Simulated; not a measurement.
Fractional charge and spin in the 6p shell of californium: the spin-up occupation runs from 2 to 3 and the spin-down occupation from 2 to 3; the fullest corner is Cf2+, [Hg] 5f(up 5, down 5) 6p(up 3, down 3). Method: scalar-relativistic Kohn-Sham, PBE, spin-polarised, spherical densities, finite nucleus; Fermi nuclear charge, rms radius of each element as measured or else 0.836 A^(1/3) + 0.57 fm; computed with a radial shooting solver on a logarithmic mesh with Libxc functionals. Energy (eV) above the fullest corner. The planes named below are the two flat planes that join the four corners, with an edge along up + down = one added electron.

| down \ up | 2 | 2.25 | 2.5 | 2.75 | 3 |
|---|---|---|---|---|---|
| 2 | 101.429 | 85.960 | 71.279 | 57.379 | 44.253 |
| 2.25 | 85.960 | 71.328 | 57.476 | 44.395 | 32.077 |
| 2.5 | 71.279 | 57.476 | 44.442 | 32.169 | 20.649 |
| 2.75 | 57.379 | 44.395 | 32.169 | 20.694 | 9.960 |
| 3 | 44.253 | 32.077 | 20.649 | 9.960 | 0.000 |

Corners above the fullest one (they belong to Cf3+ and the next ion): (up 3, down 2) 44.253 eV, (up 2, down 3) 44.253 eV, (up 2, down 2) 101.43 eV. With half an added electron in each spin the energy lies 0.189 eV from the planes, and with half an added electron in spin up alone -1.562 eV. The planes are only a guide here: the flat-plane condition holds for ground states with one frontier orbital, while this shell lies below other occupied shells, so the corners above the fullest one are inner-hole states and not the ground states of those ions.

Cost: 15 timed runs behind this took 0.32 to 2.9 s of wall time each (median 0.33 s), on one thread (processor not recorded).
